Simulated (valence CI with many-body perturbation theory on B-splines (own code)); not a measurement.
**Basis-set convergence for Sg⁶⁷⁺**

Calculated by relativistic CI+MBPT: three valence electrons over a frozen Dirac-Fock core [Kr], a basis of 7 s, 7 p, 8 d, 6 f, 4 g, 1 h functions for each j, with the one-electron correlation potential Σ1 (screened to all orders), the two-electron term Σ2, the three-electron term Σ3, Breit, model QED; selected single and double excitations, second order for the rest, scaled by the run's own slope (own B-spline code, finite nucleus).

No measured spectrum was set against this ion. As an estimate, large intervals hold to a few tenths of a per cent, small ones and those within an open d or f shell to about a per cent. The list stops below the first excitations out of the core. Only levels of the ground parity were solved; by the run's estimate the other parity begins above the list, which can be wrong where configurations are misplaced.

The reference run has the lowest level (4d3/2^3) J=3/2 and an ionisation energy of 4844.67 eV. Its largest variational space holds 4497 state functions.

Levels are named by their leading jj configuration (3d3/2^4 stands for four electrons in 3d with j = 3/2), which in mixed levels can hold well under half, so a name can repeat and another be missing. Letters in brackets count levels of one name in rising energy.

Changed runs:
A. basis 6 s, 6 p, 5 d, 5 f, 1 g
B. basis 5 s, 5 p, 4 d, 4 f

Excitation energies of the reference run in cm⁻¹, and shifts in cm⁻¹:

```json
{"Level": "(4d3/2^2 4d5/2) J=5/2 [a]", "Reference": "933889", "A": "-208", "B": "-605"}
{"Level": "(4d3/2^2 4d5/2) J=3/2", "Reference": "961537", "A": "-175", "B": "-271"}
{"Level": "(4d3/2^2 4d5/2) J=9/2", "Reference": "987436", "A": "+6.9", "B": "+187"}
{"Level": "(4d3/2^2 4d5/2) J=7/2", "Reference": "991304", "A": "-21", "B": "+98"}
{"Level": "(4d3/2^2 4d5/2) J=1/2", "Reference": "991471", "A": "-91", "B": "+87"}
{"Level": "(4d3/2^2 4d5/2) J=5/2 [b]", "Reference": "1119860", "A": "+117", "B": "+818"}
{"Level": "Ionisation energy (eV)", "Reference": "4844.67", "A": "-0.05", "B": "-0.14"}
```

Timing: 3 timed runs behind this needed 31 to 37 s of wall time each, on one thread of Arm Neoverse V1. The hosts were shared, so the times are rough.
